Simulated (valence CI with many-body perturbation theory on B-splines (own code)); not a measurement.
Level structure of W3+

Method: relativistic CI+MBPT: three valence electrons over a frozen Dirac-Fock core [Xe] 4f14, radial functions for each j: 7 s, 7 p, 8 d, 6 f, 4 g, 1 h, with the one-electron correlation potential Σ1, the two-electron term Σ2, the three-electron term Σ3, Breit, model QED; selected CI, second order for the rest, scaled by the run's own slope (own B-spline code, finite nucleus).

Set against measurement, 56 firmly paired levels are off by 1218 cm⁻¹ on average, the worst by 2923. With 13 doubtful pairs counted in, the figures over all 69 are 1232 and 2923. The measured levels come from a selection out of J. Phys. B 45, 035001 (2012). Levels without a partner in it may be off by more, other configurations by 1,000 to 8,000 cm⁻¹.

Levels 181 to 225 of 239, with energies above the lowest level, 5d3 4F_3/2. "Leading %" is the weight of the configuration and term that name the level; weights of strongly mixed levels are sums over their largest components and can fall short, so below about 35 % the name and the second component can differ from the true leading terms, or belong to a minority configuration. In the jj column 3d3/2^4 stands for four electrons in 3d with j = 3/2. Lifetimes count E1, E2, E3, M1 and M2 decay at the calculated energies, and are blank where another channel may lead or the interval is too uncertain; long ones can be off by a factor of two.

| No. | Configuration | Term | J | E (eV) | Leading % | Leading jj | Lifetime |
| --- | --- | --- | --- | --- | --- | --- | --- |
| 181 | 5d2.6d | 2H | 9/2 | 23.964 | 44 | 5d5/2^2 6d5/2 (36 %) | 406 ps |
| 182 | 5d2.7s | 4P | 5/2 | 23.978 | 37 | 5d5/2^2 7s (54 %) | 436 ps |
| 183 | 5d2.6d | 2I | 11/2 | 23.990 | 76 | 5d3/2 5d5/2 6d5/2 (33 %) | 436 ps |
| 184 | 5d2.5f | 4F° | 3/2 | 24.001 | 26 | 5d3/2^2 5f5/2 (39 %) | 144 ps |
| 185 | 5d2.5f | 4F° | 7/2 | 24.016 | 27 | 5d3/2 5d5/2 5f7/2 (77 %) | 217 ps |
| 186 | 5d2.6d | 4P | 1/2 | 24.022 | 53 | 5d5/2^2 6d3/2 (71 %) | 422 ps |
| 187 | 5d2.6d | 2D | 5/2 | 24.066 | 39 | 5d5/2^2 6d5/2 (25 %) | 463 ps |
| 188 | 5d2.6d | 4D | 7/2 | 24.090 | 36 | 5d5/2^2 6d5/2 (62 %) | 475 ps |
| 189 | 5d2.5f | 4D° | 1/2 | 24.113 | 33 | 5d3/2 5d5/2 5f5/2 (47 %) | 340 ps |
| 190 | 5d2.6d | 2D | 3/2 | 24.127 | 36 | 5d5/2^2 6d3/2 (62 %) | 448 ps |
| 191 | 5d2.7p | 4F° | 5/2 | 24.135 | 36 | 5d3/2^2 7p3/2 (57 %) | 470 ps |
| 192 | 5d2.7p | 4D° | 3/2 | 24.137 | 28 | 5d3/2^2 7p3/2 (64 %) | 804 ps |
| 193 | 5d2.7s | 2G | 9/2 | 24.137 | 48 | 5d5/2^2 6d5/2 (33 %) | 454 ps |
| 194 | 5d2.6d | 2I | 13/2 | 24.144 | 93 | 5d3/2 5d5/2 6d5/2 (56 %) | 479 ps |
| 195 | 5d2.5f | 4G° | 7/2 | 24.154 | 32 | 5d3/2 5d5/2 5f5/2 (52 %) | 255 ps |
| 196 | 5d2.6d | 2H | 11/2 | 24.156 | 82 | 5d5/2^2 6d3/2 (41 %) | 421 ps |
| 197 | 5d2.7s | 2P | 3/2 | 24.164 | 46 | 5d5/2^2 7s (68 %) | 434 ps |
| 198 | 5d2.7s | 2G | 7/2 | 24.168 | 45 | 5d5/2^2 6d5/2 (33 %) | 480 ps |
| 199 | 5d2.7p | 4G° | 7/2 | 24.229 | 32 | 5d3/2^2 7p3/2 (72 %) | 703 ps |
| 200 | 5d2.6d | 2D | 5/2 | 24.237 | 32 | 5d5/2^2 6d3/2 (38 %) | 492 ps |
| 201 | 5d2.5f | 2F° | 5/2 | 24.245 | 36 | 5d3/2 5d5/2 5f7/2 (77 %) | 276 ps |
| 202 | 5d2.5f | 2I° | 11/2 | 24.248 | 72 | 5d3/2 5d5/2 5f5/2 (62 %) | 415 ps |
| 203 | 5d2.7p | 4D° | 1/2 | 24.296 | 58 | 5d3/2^2 7p3/2 (64 %) | 396 ps |
| 204 | 5d2.6d | 2D | 3/2 | 24.340 | 48 | 5d5/2^2 6d5/2 (51 %) | 506 ps |
| 205 | 5d2.5f | 2H° | 9/2 | 24.341 | 34 | 5d3/2 5d5/2 5f7/2 (90 %) | 138 ps |
| 206 | 5d2.6d | 2G | 9/2 | 24.356 | 52 | 5d5/2^2 6d5/2 (63 %) | 464 ps |
| 207 | 5d2.7p | 4D° | 5/2 | 24.384 | 19 | 5d3/2 5d5/2 7p1/2 (42 %) | 334 ps |
| 208 | 5d2.5f | 4D° | 3/2 | 24.415 | 20 | 5d3/2 5d5/2 5f5/2 (64 %) | 166 ps |
| 209 | 5d2.5f | 4H° | 13/2 | 24.427 | 58 | 5d5/2^2 5f7/2 (30 %) | 5.02 ns |
| 210 | 5d2.5f | 4P° | 1/2 | 24.429 | 67 | 5d3/2 5d5/2 5f7/2 (54 %) | 177 ps |
| 211 | 5d2.6d | 2F | 5/2 | 24.435 | 60 | 5d5/2^2 6d3/2 (41 %) | 566 ps |
| 212 | 5d2.7p | 4G° | 7/2 | 24.460 | 30 | 5d3/2 5d5/2 7p1/2 (76 %) | 416 ps |
| 213 | 5d2.6d | 2F | 7/2 | 24.498 | 84 | 5d5/2^2 6d3/2 (45 %) | 512 ps |
| 214 | 5d2.5f | 2D° | 3/2 | 24.530 | 28 | 5d3/2 5d5/2 5f7/2 (74 %) | 185 ps |
| 215 | 5d2.5f | 4I° | 15/2 | 24.542 | 93 | 5d5/2^2 5f7/2 (58 %) | 21.4 ns |
| 216 | 5d2.5f | 2G° | 9/2 | 24.544 | 50 | 5d3/2 5d5/2 5f7/2 (35 %) | 447 ps |
| 217 | 5d2.7p | 4F° | 5/2 | 24.551 | 31 | 5d3/2 5d5/2 7p1/2 (44 %) | 177 ps |
| 218 | 5d2.5f | 2H° | 11/2 | 24.771 | 60 | 5d3/2 5d5/2 5f7/2 (42 %) | 525 ps |
| 219 | 5d2.5f | 4F° | 7/2 | 24.785 | 31 | 5d5/2^2 5f5/2 (23 %) | 263 ps |
| 220 | 5d2.5f | 4D° | 5/2 | 24.799 | 28 | 5d3/2 5d5/2 5f5/2 (46 %) | 220 ps |
| 221 | 5d2.5f | 4G° | 9/2 | 24.819 | 25 | 5d3/2 5d5/2 7p3/2 (35 %) | 249 ps |
| 222 | 5d2.5f | 2F° | 7/2 | 24.825 | 49 | 5d5/2^2 5f7/2 (46 %) | 239 ps |
| 223 | 5d.6p2 | 4F | 3/2 | 24.829 | 34 | 5d3/2 6p1/2^2 (58 %) | 221 ps |
| 224 | 6s2.6p | 2P° | 1/2 | 24.829 | 65 | 6s^2 6p1/2 (65 %) | 252 ps |
| 225 | 5d2.5f | 4G° | 11/2 | 24.906 | 70 | 5d3/2 5d5/2 5f7/2 (51 %) | 102 ps |

Names give the largest LS component (configuration and term), which can be under half, so a name can repeat, a term be missing and a line seem to break the LS rules; names also repeat where a configuration has a term twice.

Where two levels of one J and parity lie close, their mixing, g and order are uncertain.

The run behind this took 2.8 min of wall time on one thread of Intel Xeon at 2.3 GHz. The host was shared with other jobs.
